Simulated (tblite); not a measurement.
Run record: tight-binding relaxation, `C=C[C@H]1C=C(F)[Se][N]1` [radical].

Computed with GFN2-xTB geometry optimisation, gas phase (tblite 0.8.0). Start geometry: from a force field or distance geometry. The command runs a driver script over a list of jobs; the input below is this job's line of settings and its coordinates in Å.

Command:
```bash
OMP_NUM_THREADS=1 python probes_run.py task.json out
```

Input:
```
{"job": {"kind": "relax", "xc": "GFN2-xTB", "basis": "xTB"}, "charge": 0, "multiplicity": 2}
C      2.415800    -0.240600    -0.070200
C      1.127300    -0.499800    -0.376200
C      0.030800     0.406400     0.079300
C     -1.278300     0.020400    -0.565800
C     -2.336300     0.072300     0.235200
F     -3.587800    -0.267400    -0.188900
Se    -1.932900     0.621000     1.991000
N     -0.101300     0.362800     1.540600
H      3.198600    -0.912300    -0.397400
H      2.670300     0.645900     0.505200
H      0.903400    -1.401100    -0.942600
H      0.250600     1.449000    -0.231800
H     -1.364500    -0.256300    -1.595900
```

Q: What does the run print?

A: 
```
step      E/eV     max force
  0    -651.82477    2.296
  1    -651.99448    1.799
  2    -652.11147    0.702
  3    -652.14107    0.491
  4    -652.16015    0.489
  5    -652.17997    0.429
  6    -652.19399    0.426
  7    -652.20349    0.344
  8    -652.21078    0.244
  9    -652.21848    0.233
... (66 lines left out)
 76    -652.33988    0.131
 77    -652.34058    0.072
 78    -652.34125    0.048
 79    -652.34168    0.029
 80    -652.34176    0.045
 81    -652.34187    0.027
 82    -652.34196    0.018
 83    -652.34201    0.014
 84    -652.34202    0.011
 85    -652.34203    0.007
```

«max force» is the largest atomic force in eV/Å.

Q: From which step on does the largest force stay under 0.1 eV/Å, and how much energy is left to gain from there?

A: From step 77 (0.072 eV/Å), 1.4 meV above the end.

Summary of the converged run: energy lowered by 11.9 kcal/mol over 85 steps; largest atomic force 0.007 eV/Å at the end.

The run took 0.53 s on one thread of an Arm Neoverse V1, shared host with 32 logical CPUs at a one-minute load of 10.
Labels such as C1 count atoms from 1, the log's own numbers from 0.
